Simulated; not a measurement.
PBE against PBE0 for CrH. Each level is taken at its own relaxed geometries (where no basis is named, def2-TZVP; DFT functionals carry a dispersion term only where D3 is named; B3LYP without a tag has the VWN-RPA local term).

The structure compared is the lowest at PBE0 among those that both levels reach and that pass the checks made (modes over 15 cm⁻¹, clear bonding, no singlet with degenerate open orbitals and, where defined, T1 under 0.022 for singlets or 0.03 for open shells and <S²> within 0.1 of the pure value). Its geometry at PBE0:

```xyz
2

Cr    -0.0085    -0.0012    -0.8307
H      0.0085     0.0012     0.8307
```
Charge 0, spin multiplicity 6.

```json
[
 {"quantity": "mean Cr–H bond of the sextet (Å)", "B3LYP/6-31G*": "1.667", "LDA/6-31G*": "1.649", "PBE": "1.651", "r2SCAN": "1.656", "B3LYP (VWN5)": "1.660", "PBE0": "1.661", "PBE − PBE0": "-0.010"},
 {"quantity": "highest mode of the sextet (cm⁻¹)", "B3LYP/6-31G*": "1679", "LDA/6-31G*": "1687", "PBE": "1636", "r2SCAN": "1635", "B3LYP (VWN5)": "1637", "PBE0": "1624", "PBE − PBE0": "+13"}
]
```

Open shells are unrestricted. Multiplicity 2 is left out (<S²> = 2.754 at PBE0). Multiplicity 4 is left out (<S²> = 4.764 at PBE0). Multiplicity 8 is left out (a loose contact at PBE0). The multiplicity alone is fixed; the levels may sit in different spatial states. CCSD(T) was run as well, but none of its ends passes the checks.

PBE0 is itself an approximate functional, so these are differences between two approximations. Differences are taken before rounding.
Like structures have the same bonds, angles within 12° and torsions within 30°; open shells and d-metal species must also agree within 0.045 Å and 12 % in the top mode, and such a diatomic may not be both longer by over 0.015 Å and stiffer by over 3 % at one level, to screen out the grossest mismatches of electronic state.
Bonds are judged by distance (1.2 times the sum of covalent radii, 1.32 for bridging hydrogen, 1.5 where pieces are held stiffly; atoms across a flat four-ring of two O, N, S or halogen bridges, and doubly bridged s-block atoms, are not joined).
